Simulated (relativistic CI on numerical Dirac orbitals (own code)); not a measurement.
**Slater and spin-orbit integrals, Mt+**

These numbers are calculated, not measured: Dirac-Coulomb-Breit CI, separate exchange-only KLI orbitals for each configuration, model QED, valence Slater integrals scaled by 0.85, P86 correlation energy added to each configuration (own radial code, finite nucleus).

Slater integrals F^k, G^k are unscaled and averaged over j, outside the closed core [Rn] 5f14; ζ comes from projecting the Hamiltonian with its Breit term on Σ l·s of the shell.

- 6d⁶7s²: F^2(6d,6d) = 55366, F^4(6d,6d) = 36790, ζ(6d) = 6268 cm⁻¹; <r>(6d) = 1.888, <r^2>(6d) = 4.143 (bohr units).
- 6d⁷7s: F^2(6d,6d) = 54398, F^4(6d,6d) = 36072, ζ(6d) = 5960.7, G^2(6d,7s) = 31719 cm⁻¹; <r>(6d) = 1.917, <r^2>(6d) = 4.28, <r>(7s) = 2.562, <r^2>(7s) = 7.371 (bohr units).
- 6d⁸: F^2(6d,6d) = 53381, F^4(6d,6d) = 35319, ζ(6d) = 5662 cm⁻¹; <r>(6d) = 1.947, <r^2>(6d) = 4.432 (bohr units).

Task: Give the Racah parameters of the d shell in 6d⁶7s².

Result: B = F²/49 − 5F⁴/441 = 713 cm⁻¹ and C = 35F⁴/441 = 2920 cm⁻¹; values fitted to spectra at such low charge are typically 15 to 30 % smaller.

In this model ζ of a weakly bound d, f or g electron outside closed shells comes out too small, for d by up to a factor of two or three and at times with the wrong sign; that of an outer p electron is too small as well.

Correlation outside the listed configurations is missing or only estimated: errors of thousands of cm⁻¹ between configurations and terms are usual at this charge. Rates and lifetimes follow the computed energies and can be off by large factors. The fine structure of a lone outer electron comes out too small, for d and f at times inverted, and misplaced configurations move strength between like terms.

Averages of the first 10 configurations, taken without configuration mixing, which lowers the lowest level and can move excited configurations by several eV; other configurations of the list can lie among them:

| Configuration | Parity | States | Average energy above the lowest level (eV) |
| --- | --- | --- | --- |
| 6d⁶7s² | even | 210 | 4.3 |
| 6d⁷7s | even | 240 | 5.1 |
| 6d⁸ | even | 45 | 7.0 |
| 6d⁶7s7p | odd | 2520 | 12.2 |
| 6d⁷7p | odd | 720 | 13.4 |
| 6d⁵7s²7p | odd | 1512 | 12.2 |
| 6d⁵7s²6f | odd | 3528 | 20.8 |
| 6d⁷7d | even | 1200 | 18.7 |
| 6d⁷6f | odd | 1680 | 20.4 |
| 6d⁶7s8s | even | 840 | 16.6 |

The run behind this took 5.2 s on one thread of AMD EPYC 7R43 (Zen 3). The host was shared, so the time is rough.
